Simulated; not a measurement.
MgMe(CCH) (C3H4Mg). Total charge 0; singlet. Geometry PBE-D4/def2-TZVP.

| atom | x (Å) | y (Å) | z (Å) |
| --- | --- | --- | --- |
| Mg1 | -0.009 | -0.002 | -0.003 |
| C2 | -1.930 | -0.800 | 0.139 |
| H3 | -1.949 | -1.700 | 0.773 |
| H4 | -2.326 | -1.088 | -0.848 |
| H5 | -2.638 | -0.079 | 0.576 |
| C6 | 1.866 | 0.776 | -0.136 |
| C7 | 2.997 | 1.242 | -0.216 |
| H8 | 3.988 | 1.651 | -0.285 |

HSE06 is defined as in plane-wave codes, on full-range PBE exchange.

Task: Estimate the orbital energies around the gap (eV) with HF/STO-3G, PBE-D4/def2-SVP, PBE-D4/def2-TZVP, r2SCANh-D4/def2-TZVP, HSE06-D4/def2-TZVP.

Result: 
```json
{"orbital": "HOMO−5", "HF/STO-3G": "-12.37", "PBE-D4/def2-SVP": "-8.95", "PBE-D4/def2-TZVP": "-9.06", "r2SCANh-D4/def2-TZVP": "-9.91", "HSE06-D4/def2-TZVP": "-10.11"}
{"orbital": "HOMO−4", "HF/STO-3G": "-12.37", "PBE-D4/def2-SVP": "-8.95", "PBE-D4/def2-TZVP": "-9.06", "r2SCANh-D4/def2-TZVP": "-9.91", "HSE06-D4/def2-TZVP": "-10.11"}
{"orbital": "HOMO−3", "HF/STO-3G": "-10.43", "PBE-D4/def2-SVP": "-8.28", "PBE-D4/def2-TZVP": "-8.36", "r2SCANh-D4/def2-TZVP": "-9.27", "HSE06-D4/def2-TZVP": "-9.46"}
{"orbital": "HOMO−2", "HF/STO-3G": "-7.77", "PBE-D4/def2-SVP": "-6.25", "PBE-D4/def2-TZVP": "-6.35", "r2SCANh-D4/def2-TZVP": "-7.02", "HSE06-D4/def2-TZVP": "-7.12"}
{"orbital": "HOMO−1", "HF/STO-3G": "-7.08", "PBE-D4/def2-SVP": "-6.25", "PBE-D4/def2-TZVP": "-6.35", "r2SCANh-D4/def2-TZVP": "-7.02", "HSE06-D4/def2-TZVP": "-7.12"}
{"orbital": "HOMO", "HF/STO-3G": "-7.08", "PBE-D4/def2-SVP": "-6.03", "PBE-D4/def2-TZVP": "-6.09", "r2SCANh-D4/def2-TZVP": "-6.73", "HSE06-D4/def2-TZVP": "-6.88"}
{"orbital": "LUMO", "HF/STO-3G": "10.29", "PBE-D4/def2-SVP": "-1.02", "PBE-D4/def2-TZVP": "-1.22", "r2SCANh-D4/def2-TZVP": "-0.55", "HSE06-D4/def2-TZVP": "-0.91"}
{"orbital": "LUMO+1", "HF/STO-3G": "11.15", "PBE-D4/def2-SVP": "-1.00", "PBE-D4/def2-TZVP": "-1.07", "r2SCANh-D4/def2-TZVP": "-0.49", "HSE06-D4/def2-TZVP": "-0.71"}
{"orbital": "LUMO+2", "HF/STO-3G": "11.15", "PBE-D4/def2-SVP": "-1.00", "PBE-D4/def2-TZVP": "-1.07", "r2SCANh-D4/def2-TZVP": "-0.49", "HSE06-D4/def2-TZVP": "-0.71"}
{"orbital": "LUMO+3", "HF/STO-3G": "14.82", "PBE-D4/def2-SVP": "1.24", "PBE-D4/def2-TZVP": "0.97", "r2SCANh-D4/def2-TZVP": "1.70", "HSE06-D4/def2-TZVP": "1.54"}
{"orbital": "LUMO+4", "HF/STO-3G": "14.82", "PBE-D4/def2-SVP": "1.24", "PBE-D4/def2-TZVP": "0.97", "r2SCANh-D4/def2-TZVP": "1.70", "HSE06-D4/def2-TZVP": "1.54"}
{"orbital": "LUMO+5", "HF/STO-3G": "18.56", "PBE-D4/def2-SVP": "1.72", "PBE-D4/def2-TZVP": "1.26", "r2SCANh-D4/def2-TZVP": "2.24", "HSE06-D4/def2-TZVP": "1.63"}
```

Timing: 5 timed runs behind this (inputs of 8 atoms) took 0.1 to 2 s of wall time each (median 0.85 s), on 4 threads of Arm Neoverse V1. Among them: PBE-D4/def2-SVP single point, 0.5 s; PBE-D4/def2-TZVP single point, 0.85 s; r2SCANh-D4/def2-TZVP single point, 2 s. Launch command: `dft run in.yaml --threads 4 --pin off --events-out ev --progress --plain --max-ram 3916MiB`. The times give a sense of scale, and aren't a controlled comparison. The hosts were shared, and the program was a development build.
